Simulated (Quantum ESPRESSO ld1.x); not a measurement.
Th16+, configuration [Xe] 4f14 5d4 6s2 (not the ground configuration). All-electron calculation, scalar-relativistic Kohn-Sham, LDA (Slater exchange, Perdew-Zunger correlation), spin-unpolarised, spherical densities, point nucleus. Program: ld1.x of Quantum ESPRESSO 7.5.

X-ray form factor f0, the Fourier transform of the density (f0(0) = 74):

sin(theta)/lambda (1/angstrom),f0 (electrons)
0.05,73.692
0.1,72.790
0.15,71.349
0.2,69.456
0.25,67.213
0.3,64.729
0.4,59.429
0.5,54.178
0.6,49.307
0.8,41.024
1,34.467
1.25,28.095
1.5,23.248
2,17.058

Time and hardware: the calculation behind this took 0.74 s of wall time on one thread (processor not recorded).
